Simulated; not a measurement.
The calcium ion Ca2+, configuration [He] 2s2 2p5 3s2 3p6 4s1 (not the ground configuration). Method: Dirac Kohn-Sham, exchange-only B88, spin-unpolarised, spherical densities, finite nucleus; open shells fill j = l - 1/2 first; Fermi nuclear charge, rms radius 3.4776 fm; computed with a radial shooting solver on a logarithmic mesh with Libxc functionals.

Normalised radial functions P(r) = r R(r) (large component), r in bohr:

r           2s1/2   2p1/2
0.007147   0.3268  0.0141
0.009307   0.4056  0.0228
0.01212    0.4963  0.0367
0.01578    0.5956  0.0591
0.02038    0.6934  0.0929
0.02654    0.7828  0.1466
0.03456    0.8395  0.2277
0.045      0.8333  0.3465
0.0586     0.7269  0.5131
0.0757     0.4934  0.7258
0.09857    0.0988  0.9931
0.1283    -0.4324  1.2841
0.1671    -1.0180  1.5468
0.2159    -1.5006  1.7021
0.2811    -1.7472  1.6840
0.366     -1.6404  1.4512
0.4766    -1.2308  1.0529
0.6206    -0.7151  0.6165
0.8017    -0.3167  0.2853
1.044     -0.0947  0.0928
1.359     -0.0178  0.0198
1.77      -0.0019  0.0025
2.305     -0.0001  0.0002
2.977     0.0000  0.0000
3.877     0.0000  0.0000
5.048     0.0000  0.0000
6.573     0.0000  0.0000
8.559     0.0000  0.0000

2s1/2: eigenvalue -466.71 eV, 1 radial node at r = 0.104 bohr, <r> = 0.358 bohr, 90 % of the charge inside 0.556 bohr. 2p1/2: eigenvalue -393.23 eV, 0 radial nodes, <r> = 0.318 bohr, 90 % of the charge inside 0.523 bohr.

Cost: the calculation behind this took 0.07 s on one thread (processor not recorded).
